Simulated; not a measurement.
Reaction (redistribution): `N[SiH2]CCl` + `[GeH3][SnH3]` → `ClC[SiH2][GeH3]` + `[NH2][SnH3]`

Program: an electronic-structure code. Geometries: PBE0-D4/def2-TZVP. ΔE: electronic, gas phase. CBS: MP2 limit from def2 TZ/QZ plus the TZ coupled-cluster correction, frozen cores. DFT in def2-TZVPP. def2 core potentials past Kr. For Ge, Sn outer-core shells are correlated without core-valence functions, which leaves a few kJ/mol of doubt a bond. Scalar relativity is left out up to krypton. Each species was taken in one conformer, which may not be the lowest.

```csv
level,ΔE (kcal/mol)
ωB97X-V,21.8
CCSD/def2-TZVPP,22.0
CCSD(T)/def2-TZVPP,21.2
HF/CBS(def2),25.3
```

**Question.** What does CCSD(T)/CBS give? (Estimate.)

**Answer.** The calculation gave: +22.1 kcal/mol. The listed levels differ from it by -0.3, -0.1, -0.9, 3.2 kcal/mol.

Largest T1 diagnostic among the species: 0.013.

In def2-TZVPP, CCSD(T) changes the Hartree–Fock value by −3.9 kcal/mol (the triples alone add −0.8 kcal/mol) and MP2 changes it by −2.8 kcal/mol. From PBE to PBE0 (25 % exact exchange), in def2-TZVPP and without D4, ΔE moves by +1.5 kcal/mol.

CCSD(T)/CBS has its own doubt, a few kJ/mol and more with outer-core shells, so smaller differences from it don't rank the levels.

Wall-clock times of runs on species here (7 to 11 atoms): PBE0-D4/def2-TZVPP single point (4 runs), 1.9 to 4.4 s each; CCSD(T)/def2-TZVPP single point (4 runs), 31 s to 3.8 min each. They ran on 2 to 4 threads of Arm Neoverse V1 or Intel Xeon 6975P-C (where recorded). Some hosts were shared, so the times are rough. The program was a development build.
